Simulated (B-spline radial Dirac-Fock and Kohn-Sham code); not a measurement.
**Magnetic form factor of the 4d shell of Am⁵⁴⁺**

System: the Am⁵⁴⁺ ion, [Kr] 4d5.

Input of the calculation (task.json; shells as n, l, electrons):

```json
{"items": [{
  "Z": 95,
  "q": 54,
  "cfg": [[1, 0, 2], [2, 0, 2], [2, 1, 6], [3, 0, 2], [3, 1, 6], [3, 2, 10], [4, 0, 2], [4, 1, 6], [4, 2, 5]],
  "A": 243,
  "rrms": 5.9048,
  "do": ["scatter"],
  "s": [0.0, 0.05, 0.1, 0.15, 0.2, 0.25, 0.3, 0.35, 0.4, 0.45, 0.5, 0.6, 0.7, 0.8, 0.9, 1.0, 1.1, 1.2, 1.4, 1.6, 1.8, 2.0, 2.5, 3.0, 3.5, 4.0, 5.0, 6.0],
  "pz": [0, 0.1, 0.2, 0.3, 0.4, 0.5, 0.6, 0.8, 1.0, 1.2, 1.4, 1.6, 1.8, 2.0, 2.5, 3.0, 4.0, 5.0, 7.0, 10.0, 15.0, 20.0, 30.0, 40.0, 60.0, 100.0],
  "hv_scatter": [1000, 2000, 5000, 20000, 100000, 200000, 500000, 1000000]
}]}
```

Command: `python xray_run.py task.json out`

Calculated with a B-spline atomic structure program, using relativistic Hartree-Fock (Dirac-Fock) wave functions, averaged over the configuration. ⟨j_K⟩ is the integral of the 4d radial density with the spherical Bessel function j_K(4πsr), s = sin θ/λ.

```
s (Å⁻¹)    ⟨j0⟩    ⟨j2⟩    ⟨j4⟩
      0  1.0000  0.0000  0.0000
   0.05  0.9982  0.0007  0.0000
    0.1  0.9926  0.0029  0.0000
   0.15  0.9835  0.0066  0.0000
    0.2  0.9708  0.0116  0.0000
   0.25  0.9548  0.0179  0.0001
    0.3  0.9354  0.0255  0.0002
   0.35  0.9130  0.0342  0.0004
    0.4  0.8877  0.0439  0.0007
   0.45  0.8598  0.0545  0.0012
    0.5  0.8295  0.0658  0.0017
    0.6  0.7629  0.0901  0.0034
    0.7  0.6901  0.1155  0.0060
    0.8  0.6136  0.1408  0.0097
    0.9  0.5356  0.1648  0.0146
      1  0.4584  0.1864  0.0208
    1.1  0.3841  0.2048  0.0281
    1.2  0.3142  0.2193  0.0366
    1.4  0.1929  0.2349  0.0560
    1.6  0.1011  0.2325  0.0770
```

Radial moments of the shell: ⟨r²⟩ = 0.1002, ⟨r⁴⟩ = 0.01465, ⟨r⁶⟩ = 0.002799 in powers of bohr.
